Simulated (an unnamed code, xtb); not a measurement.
## C5H7Cl2F: 7 structures ranked

7 gas-phase structures of C5H7Cl2F, from a drawn sample of its isomers (lower ones may exist). Each was relaxed with GFN2-xTB; where two conformers were screened, the lower at r2SCAN-D4/def2-SVP is listed:

A. `C/C(F)=C\C(C)(Cl)Cl`, a singlet
B. `FC/C(Cl)=C\CCCl`, a singlet
C. `FC1C[C@@H](Cl)[C@H](Cl)C1`, a singlet
D. `C/C=C(/C)C(F)(Cl)Cl`, a singlet
E. `F[C@@H]1CC[C@@H]1C(Cl)Cl`, a singlet
F. `F[C@@H](Cl)C[C@H]1C[C@H]1Cl`, a singlet
G. `C/C(CF)=C(/Cl)CCl`, a singlet

Make a reasoned guess at their ranking by r2SCAN-D4/def2-SVP single-point energy.

Calculated order at r2SCAN-D4/def2-SVP: C (0.0), A (15.9), D (19.2), G (21.6), F (22.2), E (23.5), B (24.6) kcal/mol. Less than 1 kcal/mol parts G and F, so the order within that pair means little.

Energies above the lowest of each column, in kcal/mol; the last columns are at PBE-D3(BJ)/def2-SVP geometries and were run for some of them only (a dash: not run or not comparable):

```json
{"structure": "C", "GFN2-xTB": "0.0", "HF/STO-3G": "0.0", "r2SCAN-D4/def2-SVP": "0.0", "PBE-D3(BJ)/def2-SVP": "0.0", "CCSD(T)/def2-SVP + ΔMP2/def2-TZVPP": "0.0"}
{"structure": "A", "GFN2-xTB": "20.4", "HF/STO-3G": "42.5", "r2SCAN-D4/def2-SVP": "15.9", "PBE-D3(BJ)/def2-SVP": "14.5", "CCSD(T)/def2-SVP + ΔMP2/def2-TZVPP": "18.6"}
{"structure": "D", "GFN2-xTB": "26.4", "HF/STO-3G": "45.1", "r2SCAN-D4/def2-SVP": "19.2", "PBE-D3(BJ)/def2-SVP": "17.7", "CCSD(T)/def2-SVP + ΔMP2/def2-TZVPP": "–"}
{"structure": "G", "GFN2-xTB": "23.8", "HF/STO-3G": "46.1", "r2SCAN-D4/def2-SVP": "21.6", "PBE-D3(BJ)/def2-SVP": "–", "CCSD(T)/def2-SVP + ΔMP2/def2-TZVPP": "–"}
{"structure": "F", "GFN2-xTB": "25.2", "HF/STO-3G": "40.0", "r2SCAN-D4/def2-SVP": "22.2", "PBE-D3(BJ)/def2-SVP": "–", "CCSD(T)/def2-SVP + ΔMP2/def2-TZVPP": "–"}
{"structure": "E", "GFN2-xTB": "19.0", "HF/STO-3G": "27.8", "r2SCAN-D4/def2-SVP": "23.5", "PBE-D3(BJ)/def2-SVP": "–", "CCSD(T)/def2-SVP + ΔMP2/def2-TZVPP": "–"}
{"structure": "B", "GFN2-xTB": "26.8", "HF/STO-3G": "47.4", "r2SCAN-D4/def2-SVP": "24.6", "PBE-D3(BJ)/def2-SVP": "–", "CCSD(T)/def2-SVP + ΔMP2/def2-TZVPP": "–"}
```

Every level run on C puts it lowest or level with the lowest. Some further structures that were screened fall inside this span and aren't listed. Flexible structures stand in one conformer each, not always the lowest. Frequencies (GFN2-xTB) were run for A, C alone. ΔMP2 is the change of the MP2 energy from the smaller to the larger basis.

Over these structures GFN2-xTB departs from r2SCAN-D4/def2-SVP by 2.5 kcal/mol on average once a common shift is removed. The r2SCAN-D4/def2-SVP energy: about 2.9 s on a shared host (unnamed code).

Hardware used for the timed runs behind this: 4 threads of Arm Neoverse V1. The machines were shared with other jobs. The unnamed code was a development build.
